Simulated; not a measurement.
A short molecular-dynamics run on `C[N]([SiH3])[ZnH]`.

```yaml
crystal:
  periodic: [false, false, false]
  atoms:
    - {symbol: C, position_ang: [-0.369093, 1.414005, 0.024824]}
    - {symbol: N, position_ang: [-0.148868, -0.001950, -0.229661]}
    - {symbol: Si, position_ang: [0.823492, -0.881707, 0.869070]}
    - {symbol: Zn, position_ang: [-0.861501, -0.883299, -1.666230]}
    - {symbol: H, position_ang: [-0.863771, 1.584818, 0.990409]}
    - {symbol: H, position_ang: [-1.002682, 1.874180, -0.738658]}
    - {symbol: H, position_ang: [0.572297, 1.979591, 0.036567]}
    - {symbol: H, position_ang: [2.218810, -0.355538, 0.969093]}
    - {symbol: H, position_ang: [0.276977, -0.889351, 2.260125]}
    - {symbol: H, position_ang: [0.875525, -2.286581, 0.366439]}
    - {symbol: H, position_ang: [-1.455887, -1.611169, -2.861480]}
basis:
  gaussian: {orbitals: "6-31G*"}
hamiltonian: {xc: {name: r2SCAN}}
md: {timestep: 2 fs, n_steps: 30, ensemble: nvt_langevin, temperature: 300, initial_velocities: maxwell_boltzmann, friction: 0.01, seed: 801}
```

```sh
$ dft run in.yaml --threads 4 --pin off --events-out ev --progress --plain --max-ram 10444MiB
```

```
step  time (fs)  potential energy (eV)  kinetic (eV)  T (K)  conserved (eV)
   0        0.0            -58926.2043        0.3878    273               –
   1        2.0            -58926.1269        0.3069    216               –
   2        4.0            -58926.0470        0.2835    199               –
   3        6.0            -58926.0656        0.2472    174               –
   4        8.0            -58926.0177        0.2372    167               –
   5       10.0            -58926.0934        0.2764    194               –
   6       12.0            -58926.0629        0.2426    171               –
   7       14.0            -58925.9984        0.1793    126               –
   8       16.0            -58926.0219        0.2088    147               –
   9       18.0            -58925.9695        0.1829    129               –
  10       20.0            -58926.0339        0.2132    150               –
  11       22.0            -58926.0598        0.2509    176               –
  12       24.0            -58926.0086        0.2109    148               –
  13       26.0            -58926.0557        0.2454    173               –
  14       28.0            -58926.0183        0.2205    155               –
  15       30.0            -58926.0026        0.1986    140               –
  16       32.0            -58926.0185        0.2065    145               –
  17       34.0            -58926.0233        0.2336    164               –
  18       36.0            -58926.0095        0.1820    128               –
  19       38.0            -58925.9571        0.1354     95               –
  20       40.0            -58925.9341        0.1119     79               –
  21       42.0            -58926.0293        0.2148    151               –
  22       44.0            -58926.0094        0.2067    145               –
  23       46.0            -58926.0364        0.2616    184               –
  24       48.0            -58926.0240        0.2207    155               –
  25       50.0            -58926.0072        0.2006    141               –
  26       52.0            -58926.0020        0.2290    161               –
  27       54.0            -58925.9381        0.1909    134               –
  28       56.0            -58926.0034        0.2694    189               –
  29       58.0            -58926.0174        0.2681    189               –
  30       60.0            -58925.9792        0.2579    181               –
```

Velocities are drawn at the set temperature; a run this short doesn't reach equilibrium.

Frames (Å, forces in eV/Å):

```xyz
11
time=0.0 fs
C    -0.369    1.414    0.025    0.008    0.139    0.070
N    -0.149   -0.002   -0.230   -0.462   -0.477   -0.893
Si    0.823   -0.882    0.869    0.089   -0.078    0.101
Zn   -0.862   -0.883   -1.666    0.222    0.313    0.463
H    -0.864    1.585    0.990   -0.072    0.018    0.133
H    -1.003    1.874   -0.739   -0.091    0.013   -0.132
H     0.572    1.980    0.037    0.133    0.074   -0.003
H     2.219   -0.356    0.969    0.077   -0.003    0.027
H     0.277   -0.889    2.260    0.000   -0.024    0.078
H     0.876   -2.287    0.366    0.009   -0.053   -0.008
H    -1.456   -1.611   -2.861    0.087    0.078    0.164
11
time=4.0 fs
C    -0.351    1.406    0.002    0.691   -0.045    0.715
N    -0.147   -0.020   -0.233   -0.047   -0.582   -0.875
Si    0.835   -0.877    0.885    0.441   -0.212    0.095
Zn   -0.872   -0.879   -1.667    0.657    0.649    1.153
H    -0.892    1.496    0.977    0.514    0.550   -0.336
H    -1.022    1.825   -0.759    0.299    0.271   -0.061
H     0.678    1.933    0.020   -1.656   -0.249    0.036
H     2.255   -0.375    1.095   -0.334    0.041   -0.249
H     0.275   -0.848    2.277   -0.076   -0.175   -0.062
H     0.972   -2.273    0.329   -0.150    0.147    0.233
H    -1.442   -1.550   -2.823   -0.340   -0.395   -0.648
11
time=8.0 fs
C    -0.335    1.394   -0.017   -2.214   -1.643   -0.114
N    -0.148   -0.044   -0.244    0.408   -0.382   -0.413
Si    0.852   -0.871    0.898    0.022   -0.078    0.039
Zn   -0.882   -0.875   -1.667    0.349    0.168    0.446
H    -0.856    1.490    0.933   -0.117    0.593    0.436
H    -0.990    1.821   -0.790    0.234    0.185    0.026
H     0.591    1.862    0.011    1.862    1.454    0.013
H     2.253   -0.404    1.187   -0.108    0.315   -0.338
H     0.259   -0.853    2.275   -0.134   -0.188   -0.037
H     1.052   -2.228    0.334   -0.183   -0.319    0.116
H    -1.468   -1.550   -2.858   -0.120   -0.106   -0.174
11
time=12.0 fs
C    -0.339    1.366   -0.038    1.029    0.879    0.692
N    -0.148   -0.065   -0.261    0.778    0.244    0.454
Si    0.869   -0.861    0.909   -0.485   -0.290    0.117
Zn   -0.890   -0.872   -1.667   -0.154   -0.448   -0.563
H    -0.834    1.589    0.928   -0.069   -0.168   -0.149
H    -0.943    1.828   -0.817   -0.142    0.118   -0.257
H     0.648    1.950    0.013   -0.993   -0.689   -0.270
H     2.251   -0.389    1.230   -0.027    0.454   -0.327
H     0.210   -0.885    2.268    0.045   -0.093   -0.218
H     1.107   -2.226    0.379   -0.184   -0.285    0.035
H    -1.501   -1.577   -2.909    0.203    0.280    0.486
11
time=16.0 fs
C    -0.335    1.351   -0.064   -0.224    1.615    0.564
N    -0.145   -0.076   -0.275    1.021    0.319    0.995
Si    0.883   -0.860    0.917   -0.504   -0.658   -0.376
Zn   -0.896   -0.874   -1.669   -0.212   -0.514   -0.672
H    -0.831    1.682    0.889   -0.046   -0.843   -0.287
H    -0.940    1.835   -0.846   -0.013   -0.266   -0.140
H     0.590    1.965   -0.022    0.161   -0.517   -0.329
H     2.269   -0.348    1.216   -0.306    0.336   -0.242
H     0.163   -0.946    2.232    0.158    0.054   -0.025
H     1.137   -2.265    0.421   -0.201    0.229    0.078
H    -1.497   -1.568   -2.914    0.167    0.245    0.434
11
time=20.0 fs
C    -0.336    1.355   -0.084   -1.159    0.071   -0.645
N    -0.130   -0.081   -0.277    0.762    0.125    0.843
Si    0.893   -0.863    0.923   -0.510   -0.084   -0.468
Zn   -0.903   -0.880   -1.670    0.234   -0.029    0.201
H    -0.847    1.683    0.815   -0.353   -0.479    0.822
H    -0.958    1.802   -0.875    0.048   -0.218   -0.245
H     0.561    1.919   -0.090    1.492    0.589   -0.146
H     2.271   -0.264    1.183   -0.566    0.054   -0.123
H     0.138   -0.999    2.207    0.237    0.175    0.167
H     1.136   -2.262    0.471   -0.002   -0.055   -0.137
H    -1.457   -1.519   -2.887   -0.184   -0.148   -0.269
11
time=24.0 fs
C    -0.348    1.369   -0.106    1.424    0.194    0.025
N    -0.108   -0.081   -0.271    0.108    0.002    0.072
Si    0.897   -0.868    0.927   -0.969    0.859   -0.139
Zn   -0.909   -0.883   -1.672    0.554    0.289    0.796
H    -0.902    1.600    0.826    0.456    0.045    0.016
H    -0.994    1.758   -0.904    0.202    0.048   -0.213
H     0.684    1.922   -0.150   -1.854   -0.509    0.242
H     2.219   -0.175    1.121   -0.217   -0.032    0.102
H     0.144   -1.032    2.221    0.338    0.264    0.078
H     1.123   -2.230    0.507    0.259   -0.887   -0.457
H    -1.444   -1.473   -2.900   -0.300   -0.272   -0.522
11
time=28.0 fs
C    -0.340    1.386   -0.124   -1.834   -2.271    1.013
N    -0.086   -0.079   -0.264   -0.344   -0.339   -0.721
Si    0.896   -0.866    0.927   -0.796   -0.397   -0.421
Zn   -0.915   -0.887   -1.673    0.412    0.139    0.349
H    -0.902    1.519    0.844    0.576    0.546   -0.669
H    -0.995    1.715   -0.934    0.050    0.309   -0.107
H     0.590    1.874   -0.150    1.289    1.293    0.119
H     2.142   -0.095    1.090    0.391    0.088    0.249
H     0.207   -1.042    2.257    0.208    0.190   -0.035
H     1.182   -2.283    0.478    0.009    0.375   -0.029
H    -1.479   -1.448   -2.975    0.039    0.067    0.252
11
time=32.0 fs
C    -0.341    1.379   -0.131    1.172   -1.006   -0.649
N    -0.069   -0.079   -0.266   -0.568   -0.402   -0.865
Si    0.889   -0.866    0.929    0.554   -0.245   -0.556
Zn   -0.921   -0.890   -1.672    0.312    0.144    0.116
H    -0.846    1.510    0.798   -0.641    0.757    0.923
H    -0.983    1.694   -0.961    0.029    0.313    0.090
H     0.616    1.966   -0.140   -0.663   -0.250   -0.019
H     2.117   -0.005    1.103   -0.008   -0.304    0.104
H     0.320   -1.033    2.297   -0.184    0.023    0.076
H     1.250   -2.288    0.438   -0.206    0.812    0.203
H    -1.526   -1.412   -3.008    0.203    0.159    0.577
11
time=36.0 fs
C    -0.334    1.361   -0.138    0.181    0.599    0.914
N    -0.065   -0.087   -0.277   -0.544    0.026   -0.350
Si    0.887   -0.866    0.929    0.722    1.127    0.328
Zn   -0.926   -0.891   -1.672    0.593    0.529    0.871
H    -0.859    1.605    0.839    0.249   -0.230   -0.916
H    -0.976    1.703   -0.968    0.074    0.069    0.218
H     0.588    2.037   -0.132   -0.675   -1.020   -0.177
H     2.088    0.049    1.134   -0.127   -0.428   -0.044
H     0.401   -1.025    2.355   -0.304   -0.050   -0.368
H     1.290   -2.187    0.426    0.041   -0.387   -0.127
H    -1.542   -1.338   -2.936   -0.209   -0.235   -0.348
11
time=40.0 fs
C    -0.330    1.348   -0.128   -1.998   -0.527   -0.099
N    -0.069   -0.099   -0.293   -0.216    0.231    0.482
Si    0.889   -0.864    0.933    0.015    1.103    0.449
Zn   -0.928   -0.891   -1.669    0.475    0.518    0.807
H    -0.861    1.653    0.795   -0.109   -0.538   -0.007
H    -0.960    1.728   -0.950   -0.064   -0.163    0.003
H     0.506    1.983   -0.141    2.035    0.607   -0.137
H     2.057    0.028    1.168    0.314   -0.021   -0.052
H     0.415   -1.038    2.382   -0.302   -0.066   -0.659
H     1.305   -2.145    0.398    0.173   -0.805   -0.195
H    -1.591   -1.279   -2.910   -0.324   -0.340   -0.591
11
time=44.0 fs
C    -0.342    1.328   -0.122    1.523    0.680   -1.196
N    -0.077   -0.111   -0.300    0.061    0.173    0.932
Si    0.892   -0.860    0.941    0.125   -0.268   -0.558
Zn   -0.928   -0.887   -1.665   -0.328    0.003   -0.552
H    -0.889    1.599    0.758   -0.302   -0.008    1.076
H    -0.950    1.731   -0.938   -0.098   -0.089   -0.328
H     0.626    1.955   -0.164   -1.093   -0.855    0.260
H     2.074   -0.005    1.210    0.297    0.099   -0.098
H     0.377   -1.074    2.343   -0.344   -0.036   -0.305
H     1.315   -2.199    0.364   -0.139    0.320    0.288
H    -1.692   -1.250   -2.964    0.298   -0.018    0.480
11
time=48.0 fs
C    -0.339    1.313   -0.133   -1.269   -0.200    0.378
N    -0.087   -0.122   -0.303    0.521   -0.327    1.030
Si    0.897   -0.860    0.946    0.211   -0.185   -0.800
Zn   -0.931   -0.883   -1.662   -0.665   -0.169   -0.992
H    -0.919    1.522    0.823    0.682    0.063   -0.837
H    -0.951    1.723   -0.970    0.243   -0.149    0.327
H     0.615    1.818   -0.148    0.405    0.725    0.246
H     2.134   -0.023    1.245   -0.353   -0.220   -0.174
H     0.283   -1.117    2.286   -0.197    0.123   -0.040
H     1.297   -2.217    0.398   -0.052    0.348    0.191
H    -1.768   -1.190   -2.960    0.472   -0.009    0.672
11
time=52.0 fs
C    -0.346    1.299   -0.148    1.181   -0.639    0.508
N    -0.088   -0.136   -0.300    0.625   -0.528    0.683
Si    0.901   -0.864    0.947   -0.894    0.282   -0.268
Zn   -0.934   -0.880   -1.662   -0.386   -0.064   -0.493
H    -0.868    1.465    0.785   -0.465    0.485    0.468
H    -0.933    1.700   -0.966   -0.083    0.344   -0.352
H     0.654    1.766   -0.070   -0.492    0.626   -0.238
H     2.136   -0.085    1.256   -0.028    0.138   -0.017
H     0.177   -1.133    2.243    0.108    0.274   -0.069
H     1.272   -2.181    0.468    0.295   -0.748   -0.316
H    -1.800   -1.135   -2.882    0.138   -0.172    0.094
11
time=56.0 fs
C    -0.346    1.272   -0.155    1.348    0.617    1.085
N    -0.076   -0.155   -0.289    0.419   -0.248   -0.013
Si    0.902   -0.869    0.946   -1.171   -0.820   -0.141
Zn   -0.943   -0.878   -1.661    0.089    0.147    0.190
H    -0.873    1.482    0.791   -0.334    0.106   -0.148
H    -0.920    1.704   -0.988    0.155   -0.027    0.026
H     0.649    1.815   -0.026   -1.037   -0.137   -0.538
H     2.122   -0.125    1.259    0.425    0.433    0.132
H     0.082   -1.079    2.201    0.351    0.200   -0.034
H     1.289   -2.245    0.512    0.023    0.029   -0.085
H    -1.821   -1.086   -2.821   -0.269   -0.298   -0.473
11
time=60.0 fs
C    -0.335    1.247   -0.148   -1.770    0.683    0.647
N    -0.060   -0.181   -0.284    0.259    0.445   -0.506
Si    0.900   -0.877    0.943    0.345   -0.785    0.146
Zn   -0.951   -0.875   -1.660   -0.119    0.105   -0.092
H    -0.948    1.509    0.781    0.329   -0.449   -0.877
H    -0.880    1.702   -1.016    0.114   -0.561    0.403
H     0.527    1.873   -0.050    1.240    0.288    0.008
H     2.159   -0.094    1.274   -0.376   -0.126   -0.083
H     0.038   -0.976    2.158    0.273   -0.059    0.317
H     1.343   -2.293    0.537   -0.292    0.662    0.148
H    -1.867   -1.096   -2.827   -0.002   -0.203   -0.109
```

It took 31 s on 4 threads of an Intel Xeon 6985P-C on a shared host, with 0.2 GiB of host memory at the peak.
